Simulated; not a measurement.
Species: Np+. Configuration: [Rn] 5f4 6d1 7s1.

Method: scalar-relativistic Kohn-Sham, LB94 model potential, spin-polarised, spherical densities, finite nucleus; open shells are filled with parallel spins first (spin-orbit coupling, left out, can overturn this in heavy ions); Fermi nuclear charge, rms radius 5.7436 fm; computed with a radial shooting solver on a logarithmic mesh with Libxc functionals.

Energy parts (eV):
| part | energy |
|---|---|
| kinetic | 925236.05 |
| electron-nucleus | -1985295.15 |
| Hartree | 290856.35 |
(The LB94 potential has no energy functional, so no total or exchange-correlation energy is given.)

Orbitals (lengths in bohr, moments of r in powers of bohr; <r^-3> diverges for s and p1/2; r(90%) holds 90 % of the orbital's charge):
\begin{tabular}{lrrrrr}
orbital & occ. & eigenvalue (eV) & <r^4> & r(90%) & <r^-3> \\ \hline
1s up & 1 & -119397.2 & 1.840e-07 & 0.0249 & - \\
1s down & 1 & -119397.2 & 1.840e-07 & 0.0249 & - \\
2s up & 1 & -22450.30 & 0.00002503 & 0.0880 & - \\
2s down & 1 & -22450.30 & 0.00002503 & 0.0880 & - \\
2p up & 3 & -18601.23 & 0.00002299 & 0.0861 & 50030 \\
2p down & 3 & -18601.23 & 0.00002299 & 0.0861 & 50030 \\
3s up & 1 & -5705.773 & 0.0008817 & 0.213 & - \\
3s down & 1 & -5705.661 & 0.0008816 & 0.213 & - \\
3p up & 3 & -4639.930 & 0.001058 & 0.224 & 12180 \\
3p down & 3 & -4639.792 & 0.001057 & 0.224 & 12180 \\
3d up & 5 & -3726.131 & 0.0008173 & 0.211 & 1341 \\
3d down & 5 & -3726.036 & 0.0008171 & 0.211 & 1341 \\
4s up & 1 & -1473.854 & 0.01785 & 0.450 & - \\
4s down & 1 & -1473.499 & 0.01786 & 0.450 & - \\
4p up & 3 & -1126.970 & 0.02482 & 0.489 & 3196 \\
4p down & 3 & -1126.716 & 0.02485 & 0.490 & 3194 \\
4d up & 5 & -780.9820 & 0.03099 & 0.519 & 322.4 \\
4d down & 5 & -780.7697 & 0.03102 & 0.520 & 322.1 \\
4f up & 7 & -415.9667 & 0.03480 & 0.535 & 72.82 \\
4f down & 7 & -415.7200 & 0.03485 & 0.536 & 72.76 \\
5s up & 1 & -339.2858 & 0.3148 & 0.919 & - \\
5s down & 1 & -339.3866 & 0.3135 & 0.918 & - \\
5p up & 3 & -230.4081 & 0.5230 & 1.04 & 776.3 \\
5p down & 3 & -230.2925 & 0.5190 & 1.04 & 779.5 \\
5d up & 5 & -117.5629 & 1.064 & 1.25 & 63.58 \\
5d down & 5 & -117.0809 & 1.048 & 1.25 & 64.17 \\
5f up & 4 & -16.7235 & 10.76 & 2.17 & 6.519 \\
5f down & 0 & -15.6888 & 12.43 & 2.23 & 6.546 \\
6s up & 1 & -62.5256 & 7.336 & 2.02 & - \\
6s down & 1 & -61.0345 & 7.502 & 2.03 & - \\
6p up & 3 & -35.9070 & 17.90 & 2.53 & 129.3 \\
6p down & 3 & -34.7333 & 19.35 & 2.58 & 124.6 \\
6d up & 1 & -12.7714 & 125.6 & 4.15 & 5.191 \\
6d down & 0 & -12.7814 & 146.9 & 4.33 & 4.434 \\
7s up & 1 & -13.8820 & 275.0 & 5.03 & - \\
7s down & 0 & -14.4197 & 279.5 & 5.05 & - \\
\end{tabular}

The highest occupied level is 6d up at -12.771 eV. The configuration is held as typed, so some empty levels lie below it. The spin density at the nucleus is 231.8 e/bohr^3 (1s 1.0, 2s 0.5, 3s -6.9, 4s 13.0, 5s -15.8, 6s 2.6, 7s 237.4). Spin moment in Bohr magnetons: 6. Summed over all electrons, <r^2> = 74.90 bohr^2, which gives a Langevin (diamagnetic) susceptibility term of -59.3 x 10^-6 cm^3/mol. The electron density at the nucleus is 7.477e+06 e/bohr^3 (large components only). For comparison, the ionisation energy in NIST's Atomic Spectra Database is 11.5 eV (semi-empirical). In exact Kohn-Sham theory the highest level is minus the ionisation energy, but local and semilocal functionals leave it too shallow, through self-interaction and a potential that decays too fast; potentials with the right tail come closer.

Time and hardware: the calculation behind this took 0.71 s of wall time on one thread (processor not recorded).
